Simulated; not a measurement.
Results of a calculation; reference values are marked as such.
All-electron atom: Ra LX in [Ar] 3d10 4s1 (the NIST ground configuration). Code: a radial shooting solver on a logarithmic mesh with Libxc functionals. Model: Dirac Kohn-Sham, LB94 model potential, spin-unpolarised, spherical densities, finite nucleus; Fermi nuclear charge, rms radius 5.7211 fm.

Unscreened Slater integrals over Kohn-Sham orbitals (cm^-1). Large and small components are both included.

F0(4s1/2,4s1/2): 650610
F0(4s1/2,3d5/2): 810420
G2(4s1/2,3d5/2): 80734
F0(4s1/2,3d3/2): 816010
G2(4s1/2,3d3/2): 79333
F0(4s1/2,3p3/2): 793490
G1(4s1/2,3p3/2): 84671
F0(3d5/2,3d5/2): 1383400
F2(3d5/2,3d5/2): 711790
F4(3d5/2,3d5/2): 459580
F0(3d5/2,3d3/2): 1406800
F2(3d5/2,3d3/2): 718800
G2(3d5/2,3d3/2): 699110
G4(3d5/2,3d3/2): 451090
F0(3d5/2,3p3/2): 1283400
F2(3d5/2,3p3/2): 612600
G1(3d5/2,3p3/2): 646120
G3(3d5/2,3p3/2): 433010
F0(3d3/2,3d3/2): 1432000
F2(3d3/2,3d3/2): 727870
F0(3d3/2,3p3/2): 1301800
F2(3d3/2,3p3/2): 609600
G1(3d3/2,3p3/2): 628340
G3(3d3/2,3p3/2): 420930
F0(3p3/2,3p3/2): 1225800
F2(3p3/2,3p3/2): 608740

Run time: the calculation behind this needed 0.09 s on one thread (processor not recorded).
